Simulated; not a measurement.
Results of a calculation; reference values are marked as such.
All-electron atom: Sm II in [Xe] 4f6 6s1.

Code: a radial shooting solver on a logarithmic mesh with Libxc functionals. Model: Dirac Kohn-Sham, BLYP, spin-unpolarised, spherical densities, finite nucleus; open shells fill j = l - 1/2 first; Fermi nuclear charge, rms radius 5.0819 fm.

Energy parts (hartree):
part                       energy
total                 -10434.4688
kinetic                11313.1373
electron-nucleus      -25552.6893
Hartree                 4042.1282
exchange-correlation    -237.0450

Orbitals (lengths in bohr, moments of r in powers of bohr):
| orbital | occ. | eigenvalue (hartree) | <1/r> | <r^4> |
|---|---|---|---|---|
| 1s1/2 | 2 | -1713.895 | 68.81 | 1.317e-06 |
| 2s1/2 | 2 | -280.1103 | 16.35 | 0.0002113 |
| 2p1/2 | 2 | -265.5507 | 16.34 | 0.0001314 |
| 2p3/2 | 4 | -243.3880 | 14.56 | 0.0001695 |
| 3s1/2 | 2 | -61.51553 | 5.944 | 0.008333 |
| 3p1/2 | 2 | -55.24400 | 5.859 | 0.007630 |
| 3p3/2 | 4 | -50.75733 | 5.412 | 0.009235 |
| 3d3/2 | 4 | -39.86844 | 5.286 | 0.006798 |
| 3d5/2 | 6 | -38.89380 | 5.174 | 0.007213 |
| 4s1/2 | 2 | -12.38227 | 2.477 | 0.2091 |
| 4p1/2 | 2 | -9.97802 | 2.371 | 0.2408 |
| 4p3/2 | 4 | -8.99242 | 2.219 | 0.2913 |
| 4d3/2 | 4 | -5.03486 | 1.999 | 0.4320 |
| 4d5/2 | 6 | -4.85894 | 1.961 | 0.4598 |
| 5s1/2 | 2 | -1.80335 | 0.9435 | 7.494 |
| 5p1/2 | 2 | -1.16044 | 0.8260 | 13.11 |
| 5p3/2 | 4 | -1.03044 | 0.7716 | 16.71 |
| 4f5/2 | 6 | -0.31147 | 1.363 | 6.986 |
| 6s1/2 | 1 | -0.31020 | 0.3233 | 435.0 |
| 4f7/2 | 0 | -0.29171 | 1.344 | 7.921 |

The highest occupied level is 6s1/2 at -8.441 eV. Summed over all electrons, <r^2> = 58.60 bohr^2, which gives a Langevin (diamagnetic) susceptibility term of -46.4 x 10^-6 cm^3/mol. The density falls to 0.001 e/bohr^3 at r = 4.53 bohr. For comparison, the ionisation energy in NIST's Atomic Spectra Database is 11.08 eV (semi-empirical). In exact Kohn-Sham theory the highest level is minus the ionisation energy, but local and semilocal functionals leave it too shallow, through self-interaction and a potential that decays too fast; potentials with the right tail come closer. The electron density at the nucleus is 5.334e+05 e/bohr^3.

Beside tabulated values, note that spin-unpolarised runs miss the spin-polarisation part of the exchange energy of open shells.

Cost: the calculation behind this needed 0.22 s of wall time on one thread of Arm Neoverse N1. The host was shared, so the time is rough.
